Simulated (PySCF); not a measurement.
**Computed structure and properties of Eu(CN)2**

System: Eu(CN)2 (singlet in the valence; each metal's 4f electrons, 7 of them, lie in its core potential, out of spins and levels); start: template (C2v). Method: PySCF 2.14.0, RKS PBE0, Eu lcecp-0-SVP with ECP53, C def2-SVP, N def2-SVP; non-relativistic Hamiltonian with scalar-relativistic core potentials where named; density fitting; no spin-orbit coupling.

Input of the relaxation:

```python
mol = gto.M(atom='''
Eu     0.00000     0.00000    -0.33762
C      2.39760    -0.00000     0.73538
N      3.46550    -0.00000     1.21328
C     -2.39760     0.00000     0.73538
N     -3.46550     0.00000     1.21328''',
    basis={'Eu': 'lcecp-0-SVP', 'C': 'def2-SVP', 'N': 'def2-SVP'},
    ecp={'Eu': 'lcecp-0-SVP'},
    charge=0, spin=0)
mf = dft.RKS(mol, xc='PBE0')
mf.grids.atom_grid = (50, 194)  # f atoms: unpruned, at least (60, 302)
mf = mf.density_fit()  # fitting sets: Eu AutoAux, C def2-universal-JKFIT, N def2-universal-JKFIT
mf.conv_tol = 1e-08; mf.max_cycle = 55
mf.kernel(dm0)  # dm0: converged density of the start geometry
# quasi-Newton relaxation in Cartesian coordinates to a largest gradient under 0.00045 Eh/bohr, steps kept in the point group
```

Run from Python with OMP_NUM_THREADS=2; the lines above give its settings. Where DIIS fails, smearing, a level shift and second-order steps follow.
It took 38 s on 2 threads of Arm Neoverse V1, on a shared host, from the converged density of the start.

Course of the relaxation:

```tsv
step	energy above end (eV)	largest force component within the symmetry (eV/Å)
0	0.0768	0.594
1	0.0332	0.460
2	0.0108	0.692
3	0.0060	0.282
4	0.0048	0.040
5	0.0042	0.065
6	0.0026	0.302
7	0.0018	0.150
10	0.0007	0.031
11	0.0003	0.062
12	0.0000	0.058
13	0.0001	0.113
14	0.0000	0.007
15	0.0000	0.003
```
(The steps between are left out.)

Relaxed geometry (C2v):

```xyz
5

Eu    0.0000    0.0000   -0.1795
C     2.3258    0.0000    0.8052
N     3.4645    0.0000    1.0644
C    -2.3258    0.0000    0.8052
N    -3.4645    0.0000    1.0644
```

| contact | Å |
| --- | --- |
| Eu1–C2 (CN) | 2.526 |
| Eu1–C4 (CN) | 2.526 |

On the finer grid (75, 302):

* HOMO: not given (4f levels lie in the core)
* LUMO: not given (4f levels lie in the core)
* Dipole about the centre of mass: 7.26 D
* Set of Mulliken populations of Eu1 outside the core potential: s 2.25, p 6.16, d 0.54, f 0.02
* D3(BJ) dispersion energy (not in the energies): -0.091 eV

```tsv
atom	Mulliken (e)	Löwdin (e)	spin (e)
Eu1	1.04	0.86	0.00
C2	-0.32	-0.34	0.00
N3	-0.20	-0.09	0.00
C4	-0.32	-0.34	0.00
N5	-0.20	-0.09	0.00
```

The 4f levels lie in the core potential and are missing. Their spin isn't counted.

On the grid (50, 194), as all that follows. Harmonic modes: a minimum within the noise of the softest modes; lowest 26 cm⁻¹ (negative: unstable), highest 2270 cm⁻¹, zero-point energy 0.346 eV.

Taking off one CN (charge -1, singlet; the rest: singlet) in vacuum, both parts rigid, costs 7.17 eV; the small basis without counterpoise inflates it. Most of it is the attraction of opposite charges; other ways to part are cheaper, and one spin state was tried for the rest.

Rigid scan of CN along the line from its metal:

```
distance to C2 (Å)  energy (eV)
              2.23        0.479
              2.33        0.189
              2.43        0.042
              2.53        0.000
              2.63        0.034
              2.73        0.121
              2.93        0.395
              3.23        0.913
              3.63        1.610
              4.13        2.361
```

One start shape was tried, so this needn't be the lowest isomer.

An lcecp potential fixes the number of 4f electrons, so in runs with it no electron can move into or out of that shell.
